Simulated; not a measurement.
Coupled-cluster diagnostics for Si(amdMe)2 (C8H18N4Si).

Geometry of the singlet (PBE-D4/def2-SVP):

Cartesian coordinates in Å:
```
Si 0.872 0.345 -0.755
N -0.859 -0.145 -1.862
C -1.546 0.226 -3.070
C -0.732 -1.391 -1.420
C -1.401 -2.618 -1.969
N 0.207 -1.409 -0.454
C 0.609 -2.546 0.325
H -1.240 -0.362 -3.968
H -1.335 1.290 -3.296
H -2.654 0.128 -2.976
H -0.715 -3.164 -2.653
H -2.316 -2.363 -2.536
H -1.675 -3.318 -1.155
H 1.422 -2.236 1.009
H 0.989 -3.393 -0.293
H -0.218 -2.942 0.960
N 1.588 0.433 1.231
C 2.802 0.268 1.983
C 0.676 1.369 1.468
C 0.633 2.315 2.634
N -0.162 1.427 0.414
C -1.319 2.268 0.288
H 3.381 1.212 2.129
H 3.470 -0.436 1.446
H 2.621 -0.165 2.995
H 1.074 3.297 2.356
H 1.199 1.920 3.498
H -0.411 2.505 2.952
H -1.775 2.094 -0.705
H -1.087 3.355 0.371
H -2.100 2.035 1.050
```

Correlated methods freeze 17 core orbitals.

Question: Estimate the CCSD(T) correlation energy, the shares of MP2 and (T), T1 and the reference's ⟨S²⟩ for: charge 0, singlet, own geometry in def2-SVP; and the rough time on 2 threads of AMD EPYC 7R13 on a shared host and a share (18 GiB) of an NVIDIA H100 80GB HBM3.

Answer: 
| state | basis | correlation (eV) | MP2 share (%) | (T) share (%) | T1 | ⟨S²⟩ (pure) | wall time |
| --- | --- | --- | --- | --- | --- | --- | --- |
| charge 0, singlet, own geometry | def2-SVP | -56.456 | 90.8 | 3.6 | 0.015 | 0.00 (0.00) | 32 s |
Customary marks for T1 are 0.02 (closed shells), 0.045 (open shells) and about 0.05 (3d metals). T1 stays under 0.02 throughout.
